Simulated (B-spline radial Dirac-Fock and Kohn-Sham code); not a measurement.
The Cm atom: differential elastic cross section for electrons at 83.3 eV

Method: relativistic (Dirac) partial waves in the static field of the Dirac-Fock atom with Furness-McCarthy exchange, without polarisation or absorption potentials. Computed with a radial finite-basis atomic code. Below a few hundred eV the neglected polarisation potential matters, most of all at small angles.

Input of the calculation (task.json; shells as n, l, electrons):

```json
{"items": [{
  "Z": 96,
  "q": 0,
  "cfg": [[1, 0, 2], [2, 0, 2], [2, 1, 6], [3, 0, 2], [3, 1, 6], [3, 2, 10], [4, 0, 2], [4, 1, 6], [4, 2, 10], [4, 3, 14], [5, 0, 2], [5, 1, 6], [5, 2, 10], [5, 3, 7], [6, 0, 2], [6, 1, 6], [6, 2, 1], [7, 0, 2]],
  "A": 247,
  "rrms": 5.8153,
  "do": "elastic",
  "energies": [[83.3, 0]],
  "theta": [0, 10, 20, 30, 40, 50, 60, 70, 80, 90, 100, 110, 120, 130, 140, 150, 160, 170, 180]
}]}
```

Launch: `python xray2_run.py task.json out`

```tsv
θ (°)	dσ/dΩ (a₀²/sr)	Sherman function
0	195	0.000
10	106	0.011
20	21.5	0.033
30	1.43	0.001
40	0.725	-0.347
50	1.38	-0.114
60	0.597	0.022
70	0.0993	0.995
80	0.375	0.178
90	0.450	-0.085
100	0.257	-0.531
110	0.731	-0.212
120	1.75	-0.047
130	1.83	0.009
140	0.602	0.083
150	0.138	-0.029
160	2.57	-0.030
170	6.73	-0.012
180	8.82	0.000
```

Problem. What integrated cross sections go with this distribution?

Solution. The total elastic cross section is 42.8 a₀², the first transport cross section 14.6 a₀² and the second, weighted with (3/2) sin²θ, 11.2 a₀². The mean deflection is ⟨1 − cos θ⟩ = 0.340, and 17 % of the collisions scatter beyond 90°.

On this grid of angles the cross section has minima near 40°, 70°, 100°, 150°, from interference among the few low partial waves with large phase shifts.
